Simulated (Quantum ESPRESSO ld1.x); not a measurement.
Results of a calculation; reference values are marked as such.
These are the eigenvalues of the occupied orbitals of an atom or ion with whole-number occupations (Ry). Code: ld1.x of Quantum ESPRESSO 7.5. Model: Dirac Kohn-Sham, exchange-only PBE, spin-unpolarised, spherical densities, point nucleus.

1s1/2: -8262.96
2s1/2: -1686.85
2p1/2: -1632.23
2p3/2: -1379.60
3s1/2: -559.943
3p1/2: -535.882
3p3/2: -476.356
3d3/2: -439.128
3d5/2: -426.810
4s1/2: -257.256
4p1/2: -246.596
4p3/2: -227.130
4d3/2: -210.880
5p1/2: -141.140

Which element is it, and in what charge state? The configuration may be excited. Open shells, if any, fill j = l - 1/2 first.

Answer. Z = 90, thorium, charge +50: Th50+ in [Kr] 4d2 5p2. The list shows which subshells hold electrons but not how many an open one holds; the 1s level, -4131.5 hartree, gives Z - s = 90.9 by -(Z - s)^2/2, which with screening and relativity narrows Z to a few neighbours, and the depths of the outer levels then fix element, charge and occupations together.

The run behind this took 0.73 s of wall time on one thread (processor not recorded).
